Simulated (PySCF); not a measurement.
## Vertical ionisation of several complexes

Computed with PySCF 2.14.0, PBE0, def2-SVP on the ligands and scalar-relativistic core potentials on the metal (def2; Stuttgart 1997 for actinides; CRENBL for Ra), no spin-orbit coupling, vacuum. One electron is taken off at the relaxed geometry; the lower of the one or two spin states computed is given. Charges are Mulliken's.

```
    compound    state  point group  M–first ligand (Å)  ionisation energy (eV)  −ε(HOMO) (eV)  state after  change of charge on M (e)  spin on M after (e)
    [TlCl4]−  singlet           Td               2.471                    6.23           4.36      doublet                       0.07                -0.06
[RaF3(H2O)]−  singlet           C1               2.455                    5.22           3.05      doublet                       0.36                 0.01
[RaH3(NH3)]−  singlet          C3v               2.598                    2.52           0.98      doublet                       0.66                -0.05
    [RaOCl]−  singlet           Cs               2.188                    1.33           0.12      doublet                       0.73                 0.04
   [Y(OH)4]−  singlet           S4               2.123                    4.43           2.54      doublet                       0.27                -0.12
```

(1) What follows for compound [Tl(SH)4]−, state singlet, point group S4, M–first ligand (Å) 2.557?

One start shape was tried for each compound. Distances are means of the shortest metal–ligand contacts. Small gap, closed shell not tested for a spin-broken solution: [RaOCl]−. Open shells may have lower solutions than those found. Not shown here to be minima: [RaF3(H2O)]−. Unstable modes were found for [RaH3(NH3)]−.

## Answers

(1) ionisation energy (eV): 4.37, −ε(HOMO) (eV): 2.70, state after: doublet, change of charge on M (e): 0.03, spin on M after (e): -0.07.

Cost: 18 timed runs behind this (inputs of 3 to 9 atoms) needed 1 s to 3 min of wall time each (median 8.8 s), on 2 threads of various Arm Neoverse and Intel Xeon processors. The hosts were shared with other jobs.
